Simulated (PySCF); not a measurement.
A side-by-side comparison of computed properties.

First species: C3H7NS.
Numbering: `[CH3:1][NH:2][C:3]([CH3:4])=[S:5]` (hydrogens: H6, H7, H8 on C1; H9 on N2; H10, H11, H12 on C4)

Second species: C7H6OS.
SMILES: `O=CC1=CC=CC=C1S`

Levels: CAM-B3LYP/def2-SVPD for dipole moment, HOMO energy, LUMO energy, HOMO–LUMO gap, static isotropic polarisability and electronic spatial extent ⟨r²⟩ about the centre of nuclear charge; TDDFT CAM-B3LYP/def2-SVPD for lowest singlet excitation; PBE0-D3(BJ)/def2-SVP for rotational constant A and rotational constant C. Geometries: PBE0-D3(BJ)/def2-SVP. Each species is one conformer at its optimised geometry, gas phase, non-relativistic unless stated; the electronic structure was computed with PySCF and density fitting.

Dipoles, sizes and rotational constants follow the conformer. The torsions of the flexible species, by atom-mapped SMILES:
- `[CH3:1][NH:2][C:3]([CH3:4])=[S:5]`: C1–N2–C3–C4 179°
- `[O:1]=[CH:2][c:3]1[cH:4][cH:5][cH:6][cH:7][c:8]1[SH:9]`: O1–C2–C3–C4 180°, H–S9–C8–C7 180°

```json
{"property": "dipole moment", "column X": "4.71 D", "column Y": "3.47 D"}
{"property": "HOMO energy", "column X": "-7.32 eV", "column Y": "-7.77 eV"}
{"property": "LUMO energy", "column X": "0.25 eV", "column Y": "-1.13 eV"}
{"property": "HOMO–LUMO gap", "column X": "7.57 eV", "column Y": "6.64 eV"}
{"property": "lowest singlet excitation", "column X": "3.50 eV", "column Y": "3.93 eV"}
{"property": "static isotropic polarisability", "column X": "70.8 au", "column Y": "107.9 au"}
{"property": "electronic spatial extent ⟨r²⟩ about the centre of nuclear charge", "column X": "593 bohr²", "column Y": "1336 bohr²"}
{"property": "rotational constant A", "column X": "5.001 GHz", "column Y": "2.163 GHz"}
{"property": "rotational constant C", "column X": "2.143 GHz", "column Y": "0.817 GHz"}
```

Problem. Which column belongs to which species?

Solution. Column X is the first species and column Y the second. The first has 12 atoms and 48 electrons, the second 15 and 72.

Problem. How does each property change from the first species to the second?

Solution. dipole moment -1.24 D; HOMO energy -0.45 eV; LUMO energy -1.38 eV; HOMO–LUMO gap -0.93 eV; lowest singlet excitation +0.43 eV; static isotropic polarisability +37.1 au; electronic spatial extent ⟨r²⟩ about the centre of nuclear charge +743 bohr²; rotational constant A -2.838 GHz; rotational constant C -1.326 GHz.

On the first: The polarisability is 10.49 Å³ as a volume (1 au = 0.148185 Å³), or 1.48 au for each of the 48 electrons. No computed singlet falls in the visible range (750 to 380 nm, 1.65 to 3.26 eV); S1 lies 0.24 eV above its blue end.

On the second: In atomic units the dipole is 1.36 e·bohr (1 au = 2.5417 D). The 6 singlets span 3.93 to 6.07 eV, and their oscillator strengths add up to 0.65.

Wall times with 12 to 15 atoms in the input: PBE0-D3(BJ)/def2-SVP geometry optimisation (2 runs), 27 s to 2.6 min each; TDDFT CAM-B3LYP/def2-SVPD (2 runs), 63 s to 2.2 min each. They ran on one thread (processor not recorded). This isn't a like-for-like benchmark.
